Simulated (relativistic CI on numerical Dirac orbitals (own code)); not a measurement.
Computed by Dirac-Coulomb-Breit CI, separate exchange-only KLI orbitals for each configuration, model QED (radiative potential, 1s self-energy scaled to tabulated hydrogen-like ionisation energies), unscaled Slater integrals (own radial code, finite nucleus).

The strongest absorption lines from the ground level of an ion, among the configurations computed and to levels below about 247 eV (vacuum wavelength in nm, gf): 6.8497 (3.4), 6.8900 (7), 6.9358 (4.2), 6.9438 (13), 6.9959 (4.8), 7.0125 (26), 7.0142 (12), 7.0672 (18).

Q: Which ion is it?
A. Es22+
B. Md24+
C. Bk22+
D. Bk20+

A: D. Bk20+ has 77 electrons and the ground level 5s2 5p6 5d9 2D_5/2; the strongest line goes to 5s2 5p6 5d8 5f 2F°_7/2. The pattern of lines fixes the number of electrons, and along that sequence the line energies rise steadily with the charge (about as its square where n changes within one kind of shell, about linearly where n is kept but much faster in heavy ions where fine structure, which grows about as Z⁴, sets the gap, and irregularly where shells cross), which fixes Z. Configurations outside the model, such as inner-shell arrays, can give stronger lines. At this charge energies of transitions that change n are usually good to better than 1 %, and those within a shell (Δn = 0) to a few per cent.

LS names give the leading component of a level, which can be under half, so a name can repeat, a term be missing and a line seem to break the LS rules.

Time and hardware: the calculation behind this took 1.7 s of wall time on one thread of Intel Xeon 6975P-C (Granite Rapids). The host was shared, so the time is rough.
